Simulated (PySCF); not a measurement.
The first ionisation energy along the 6p block

All values are computed (PySCF 2.14, energy differences of UHF-based or UKS calculations, no spin-orbit coupling). Values in eV. The last column holds reference values (NIST; (s) semi-empirical, (t) theoretical, else measured). Unmarked ones compare directly (S terms, centres of terms, or small fine structure); those marked * lie between the lowest fine-structure levels and include a spin-orbit shift.

| element | configurations | UHF | MP2 (valence and next inner shell) | SCS-MP2 (valence and next inner shell) | CCSD (valence and next inner shell) | CCSD(T) (valence and next inner shell) | MP2 (valence) | reference |
| --- | --- | --- | --- | --- | --- | --- | --- | --- |
| Tl (aug-cc-pwCVDZ-PP with ECP60MDF, ECP) | [Xe] 4f14 5d10 6s2 6p1 → [Xe] 4f14 5d10 6s2 | 5.001 | 5.190 | 5.110 | 5.196 | 5.202 | 5.137 | 5.464 |
| Pb (aug-cc-pwCVDZ-PP with ECP60MDF, ECP) | [Xe] 4f14 5d10 6s2 6p2 → [Xe] 4f14 5d10 6s2 6p1 | 6.572 | 6.881 | 6.767 | 6.833 | 6.842 | 6.781 | 7.417 * |
| Bi (aug-cc-pwCVDZ-PP with ECP60MDF, ECP) | [Xe] 4f14 5d10 6s2 6p3 → [Xe] 4f14 5d10 6s2 6p2 | 8.226 | 8.628 | 8.473 | 8.522 | 8.533 | 8.501 | 7.286 * |
| Po (aug-cc-pwCVDZ-PP with ECP60MDF, ECP) | [Xe] 4f14 5d10 6s2 6p4 → [Xe] 4f14 5d10 6s2 6p3 | 7.238 | 7.776 | 7.748 | 7.783 | 7.814 | 7.687 | 8.418 * |
| At (aug-cc-pwCVDZ-PP with ECP60MDF, ECP) | [Xe] 4f14 5d10 6s2 6p5 → [Xe] 4f14 5d10 6s2 6p4 | 9.019 | 9.680 | 9.615 | 9.600 | 9.631 | 9.562 | 9.318 * |
| Rn (aug-cc-pwCVDZ-PP with ECP60MDF, ECP) | [Rn] → [Xe] 4f14 5d10 6s2 6p5 | 10.873 | 11.638 | 11.532 | 11.474 | 11.505 | 11.501 | 10.748 * |

For Pb, Bi, Po, At a determinant mixes LS terms or the coupling is close to jj, so these rows are model values.

"Valence" correlates the outer s and p shells and, in groups 3 to 12 and the f block, the outer d or f shell, open or full, or the next shell where the ion has no valence electron left; the wider scheme adds the next inner shell.
